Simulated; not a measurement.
CH₂₆Sn₁₅⁺, a nanocrystal cut from the lattice of tin (1 of the caps CH3). The state is a doublet with charge 1. Geometry PBE-D4/def2-SVP; atoms count from 1.

```xyz
42

Sn    4.3215    1.3641    2.4579
Sn   -3.4912   -3.0491    1.2184
Sn    0.1698   -0.5366    2.0880
Sn    3.4001   -1.2945   -1.1978
Sn    0.0528   -3.1794   -1.7771
Sn   -0.2058    1.4167   -2.4490
Sn    3.9202    3.2683   -1.9299
Sn   -3.8756   -1.1934   -3.1880
Sn    1.5937    1.7002    3.0572
Sn    4.7279    1.0961   -0.3206
Sn   -2.6389   -0.6433    2.4100
Sn   -2.8087   -3.1987   -1.5157
Sn    1.1626    3.7555   -1.6665
Sn   -3.0262    1.3625   -2.3811
Sn    0.6635   -0.5956   -0.6819
C    -3.1819   -0.4931    4.5139
H     5.2314    2.7424    2.9767
H     4.9320   -0.0550    3.2346
H    -5.2148   -3.2045    1.3008
H    -2.7663   -4.4059    2.0111
H     0.9261   -1.9999    2.6487
H     3.8275   -2.6972   -0.2740
H     3.6232   -1.6407   -2.8812
H     0.8413   -4.4182   -0.8562
H     0.5981   -3.2656   -3.4198
H     0.3599    0.8647   -3.9980
H     4.8326    4.6460   -1.4136
H     4.3103    2.9014   -3.5739
H    -5.6004   -1.3197   -3.1107
H    -3.3427   -1.4942   -4.8054
H     1.3326    1.8468    4.7625
H     0.9612    3.1056    2.2676
H     6.3842    0.6665   -0.6601
H    -2.8073    0.4682    4.9139
H    -4.2851   -0.5256    4.5974
H    -2.7392   -1.3350    5.0777
H    -3.2717    0.7001    1.5088
H    -3.1536   -4.7847   -2.1560
H     0.7468    4.0620   -0.0140
H     0.6468    5.0884   -2.6411
H    -3.4987    1.6577   -0.7421
H    -3.6578    2.6166   -3.3916
```

In the def2 sets Sn takes a core potential; there is no spin–orbit coupling. Single mean-field runs in def2-SVP are fitted with def2-universal-jkfit.

Question: Estimate the Mulliken populations of the heavy atoms from the PBE0/def2-SVP orbitals of the program.

Answer: 
```json
{"atom": "Sn1", "charge (e)": "0.17", "spin (α − β)": "0.00"}
{"atom": "Sn2", "charge (e)": "0.16", "spin (α − β)": "0.00"}
{"atom": "Sn3", "charge (e)": "0.04", "spin (α − β)": "-0.02"}
{"atom": "Sn4", "charge (e)": "0.21", "spin (α − β)": "0.19"}
{"atom": "Sn5", "charge (e)": "0.21", "spin (α − β)": "0.19"}
{"atom": "Sn6", "charge (e)": "0.05", "spin (α − β)": "-0.02"}
{"atom": "Sn7", "charge (e)": "0.17", "spin (α − β)": "0.00"}
{"atom": "Sn8", "charge (e)": "0.17", "spin (α − β)": "0.00"}
{"atom": "Sn9", "charge (e)": "0.15", "spin (α − β)": "0.01"}
{"atom": "Sn10", "charge (e)": "0.00", "spin (α − β)": "0.12"}
{"atom": "Sn11", "charge (e)": "0.26", "spin (α − β)": "0.01"}
{"atom": "Sn12", "charge (e)": "0.01", "spin (α − β)": "0.13"}
{"atom": "Sn13", "charge (e)": "0.16", "spin (α − β)": "0.01"}
{"atom": "Sn14", "charge (e)": "0.16", "spin (α − β)": "0.01"}
{"atom": "Sn15", "charge (e)": "-0.24", "spin (α − β)": "0.31"}
{"atom": "C16", "charge (e)": "-0.36", "spin (α − β)": "0.00"}
```
Mulliken values depend strongly on the basis.

Question: Where does the spin sit?

Answer: Summed by element: Sn 0.92, C 0.00, H 0.08, of 1 unpaired in all. Largest on single atoms: Sn15 0.31, Sn5 0.19, Sn4 0.19.

Question: And the Mayer bond orders between heavy atoms (over 0.3)?

Answer: Sn1–Sn9 0.87 (2.81 Å); Sn1–Sn10 0.86 (2.82 Å); Sn2–Sn11 0.86 (2.82 Å); Sn2–Sn12 0.86 (2.82 Å); Sn3–Sn9 0.85 (2.82 Å); Sn3–Sn11 0.83 (2.83 Å); Sn3–Sn15 0.84 (2.81 Å); Sn4–Sn10 0.76 (2.87 Å); Sn4–Sn15 0.74 (2.87 Å); Sn5–Sn12 0.76 (2.87 Å); Sn5–Sn15 0.74 (2.87 Å); Sn6–Sn13 0.85 (2.82 Å); Sn6–Sn14 0.85 (2.82 Å); Sn6–Sn15 0.84 (2.82 Å); Sn7–Sn10 0.86 (2.82 Å); Sn7–Sn13 0.87 (2.81 Å); Sn8–Sn12 0.86 (2.82 Å); Sn8–Sn14 0.87 (2.81 Å); Sn11–C16 0.98 (2.18 Å).
